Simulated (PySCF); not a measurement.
Input for PySCF:
```python
from pyscf import gto, scf, dft

mol = gto.M(
    atom='''
Si    0.06957115   -0.44374148    0.00392664
O    -0.17058125    1.08800809   -0.00962772
H    -0.99443389   -1.43247912   -0.00059018
H     1.38508776   -1.05920486    0.02263895
''',
    basis='3-21g',
    spin=2,
    verbose=4,
)

mf = dft.UKS(mol)
mf.xc = 'pbe'
mf.kernel()
```

### Question
What does this run give for the <S^2>, number of basis functions, dipole moment, total energy?

### Answer

```yaml
"<S^2>": 2.002
number_of_basis_functions: 26
dipole_moment: 1.53 D
total_energy: -363.5607 Eh
```

These values belong to the triplet set by `spin=2`, an excited state of silanone (H2SiO), whose ground state is a singlet.
